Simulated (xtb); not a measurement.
xtb input (GFN2-xTB):

```bash
xtb mol.xyz --gfn 2 --sp --chrg 0 --uhf 2
```
mol.xyz:
```
6

Si     0.00714127     1.04995696     0.80957954
H     -0.41840924     1.86076314    -0.40814884
Si     0.01975272    -0.90056355    -0.58375403
H      0.97687736    -0.69981080    -1.70695297
H     -1.33626862    -1.10126450    -1.16589692
H      0.40128468    -2.15119550     0.11944169
```

Output:

```
-----------------------------------------------------------
     |                   =====================                   |
     |                           x T B                           |
     |                   =====================                   |
     |                         S. Grimme                         |
     |          Mulliken Center for Theoretical Chemistry        |
     |                    University of Bonn                     |
      -----------------------------------------------------------

   xtb is free software: you can redistribute it and/or modify it under
   the terms of the GNU Lesser General Public License as published by
   the Free Software Foundation, either version 3 of the License, or
   (at your option) any later version.

   xtb is distributed in the hope that it will be useful,
   but WITHOUT ANY WARRANTY; without even the implied warranty of
   MERCHANTABILITY or FITNESS FOR A PARTICULAR PURPOSE.  See the
   GNU Lesser General Public License for more details.

   Cite this work as:
   * C. Bannwarth, E. Caldeweyher, S. Ehlert, A. Hansen, P. Pracht,
     J. Seibert, S. Spicher, S. Grimme, WIREs Comput. Mol. Sci., 2020, 11,
     e01493. DOI: 10.1002/wcms.1493

   for GFN2-xTB:
   * C. Bannwarth, S. Ehlert and S. Grimme., J. Chem. Theory Comput., 2019,
     15, 1652-1671. DOI: 10.1021/acs.jctc.8b01176
   for GFN1-xTB:
   * S. Grimme, C. Bannwarth, P. Shushkov, J. Chem. Theory Comput., 2017,
     13, 1989-2009. DOI: 10.1021/acs.jctc.7b00118
   for GFN0-xTB:
   * P. Pracht, E. Caldeweyher, S. Ehlert, S. Grimme, ChemRxiv, 2019, preprint.
     DOI: 10.26434/chemrxiv.8326202.v1
   for GFN-FF:
   * S. Spicher and S. Grimme, Angew. Chem. Int. Ed., 2020, 59, 15665-15673.
     DOI: 10.1002/anie.202004239

   for ALPB and GBSA implicit solvation:
   * S. Ehlert, M. Stahn, S. Spicher, S. Grimme, J. Chem. Theory Comput.,
     2021, 17, 4250-4261. DOI: 10.1021/acs.jctc.1c00471

   for ddCOSMO and CPCM-X implicit solvation:
   * M. Stahn, S. Ehlert, S. Grimme, J. Phys. Chem. A,
     2023, XX, XXXX-XXXX. DOI: 10.1021/acs.jpca.3c04382

   for DFT-D4:
   * E. Caldeweyher, C. Bannwarth and S. Grimme, J. Chem. Phys., 2017,
     147, 034112. DOI: 10.1063/1.4993215
   * E. Caldeweyher, S. Ehlert, A. Hansen, H. Neugebauer, S. Spicher,
     C. Bannwarth and S. Grimme, J. Chem. Phys., 2019, 150, 154122.
     DOI: 10.1063/1.5090222
   * E. Caldeweyher, J.-M. Mewes, S. Ehlert and S. Grimme, Phys. Chem. Chem. Phys.
     2020, 22, 8499-8512. DOI: 10.1039/D0CP00502A

   for sTDA-xTB:
   * S. Grimme and C. Bannwarth, J. Chem. Phys., 2016, 145, 054103.
     DOI: 10.1063/1.4959605

   in the mass-spec context:
   * V. Asgeirsson, C. Bauer and S. Grimme, Chem. Sci., 2017, 8, 4879.
[...]
 dE (eV)             :    1.404
 oscillator strength :  0.61366E-03

 SCC (total)                   0 d,  0 h,  0 min,  0.003 sec
 SCC setup                      ...        0 min,  0.000 sec (  2.061%)
 Dispersion                     ...        0 min,  0.000 sec (  0.887%)
 classical contributions        ...        0 min,  0.000 sec (  0.391%)
 integral evaluation            ...        0 min,  0.000 sec ( 13.392%)
 iterations                     ...        0 min,  0.002 sec ( 47.352%)
 molecular gradient             ...        0 min,  0.001 sec ( 18.510%)
 printout                       ...        0 min,  0.001 sec ( 17.220%)

         :::::::::::::::::::::::::::::::::::::::::::::::::::::
         ::                     SUMMARY                     ::
         :::::::::::::::::::::::::::::::::::::::::::::::::::::
         :: total energy              -5.359471078219 Eh    ::
         :: gradient norm              0.043668686245 Eh/a0 ::
         :: HOMO-LUMO gap              1.930324678569 eV    ::
         ::.................................................::
         :: SCC energy                -5.391492787044 Eh    ::
         :: -> isotropic ES            0.007054661078 Eh    ::
         :: -> anisotropic ES         -0.001920348333 Eh    ::
         :: -> anisotropic XC          0.002110983611 Eh    ::
         :: -> dispersion             -0.003522277943 Eh    ::
         :: repulsion energy           0.032021708825 Eh    ::
         :: add. restraining           0.000000000000 Eh    ::
         :: total charge               0.000000000000 e     ::
         :::::::::::::::::::::::::::::::::::::::::::::::::::::

           -------------------------------------------------
          |                Property Printout                |
           -------------------------------------------------

    * Orbital Energies and Occupations

         #    Occupation            Energy/Eh            Energy/eV
      -------------------------------------------------------------
         1        2.0000           -0.7040294             -19.1576
         2        2.0000           -0.5798483             -15.7785
         3        2.0000           -0.4182931             -11.3823
         4        2.0000           -0.4173127             -11.3557
         5        2.0000           -0.3616842              -9.8419
         6        1.0000           -0.3046813              -8.2908
         7        1.0000           -0.2531022              -6.8873 (HOMO)
         8                         -0.1821640              -4.9569 (LUMO)
         9                         -0.1637563              -4.4560
Note: The following floating-point exceptions are signalling: IEEE_UNDERFLOW_FLAG IEEE_DENORMAL
normal termination of xtb
        10                         -0.1633537              -4.4451
        11                         -0.1446780              -3.9369
        12                         -0.0882681              -2.4019
        13                         -0.0791009              -2.1524
        14                         -0.0718042              -1.9539
        15                         -0.0635340              -1.7288
        16                          0.0065137               0.1772
        17                          0.0122511               0.3334
        18                          0.3951415              10.7523
       ...                                ...                  ...
        22                          0.7016031              19.0916
      -------------------------------------------------------------
                  HL-Gap            0.0709381 Eh            1.9303 eV
             Fermi-level           -0.2754079 Eh           -7.4942 eV

     #   Z          covCN         q      C6AA      α(0)
     1  14 Si       1.802     0.199   193.964    29.597
     2   1 H        0.895    -0.146     7.512     4.289
     3  14 Si       3.639     0.364   101.049    19.279
     4   1 H        0.910    -0.129     6.721     4.055
     5   1 H        0.910    -0.129     6.721     4.055
     6   1 H        0.912    -0.158     8.098     4.451

 Mol. C6AA /au·bohr⁶  :       1190.025673
 Mol. C8AA /au·bohr⁸  :      57158.157054
 Mol. α(0) /au        :         65.726940

Wiberg/Mayer (AO) data.
largest (>0.10) Wiberg bond orders for each atom

 ---------------------------------------------------------------------------
     #   Z sym  total        # sym  WBO       # sym  WBO       # sym  WBO
 ---------------------------------------------------------------------------
     1  14 Si   2.053 --     3 Si   1.075     2 H    0.906
     2   1 H    0.978 --     1 Si   0.906
     3  14 Si   3.789 --     1 Si   1.075     5 H    0.884     4 H    0.884
                             6 H    0.878
     4   1 H    0.983 --     3 Si   0.884
     5   1 H    0.983 --     3 Si   0.884
     6   1 H    0.975 --     3 Si   0.878
 ---------------------------------------------------------------------------

Topologies differ in total number of bonds
Writing topology from bond orders to xtbtopo.mol

molecular dipole:
                 x           y           z       tot (Debye)
 q only:        0.100       0.343       0.683
   full:        0.029      -0.009       0.118       0.310
molecular quadrupole (traceless):
                xx          xy          yy          xz          yz          zz
 q only:        0.815       0.766      -2.059      -0.115       1.024       1.244
  q+dip:        0.518       0.605      -2.221       0.174       0.506       1.703
   full:        0.711       0.391      -1.310      -0.065       0.112       0.599

           -------------------------------------------------
          | TOTAL ENERGY               -5.359471078219 Eh   |
          | GRADIENT NORM               0.043668686245 Eh/α |
          | HOMO-LUMO GAP               1.930324678569 eV   |
           -------------------------------------------------

------------------------------------------------------------------------
------------------------------------------------------------------------
 total:
 SCF:
```
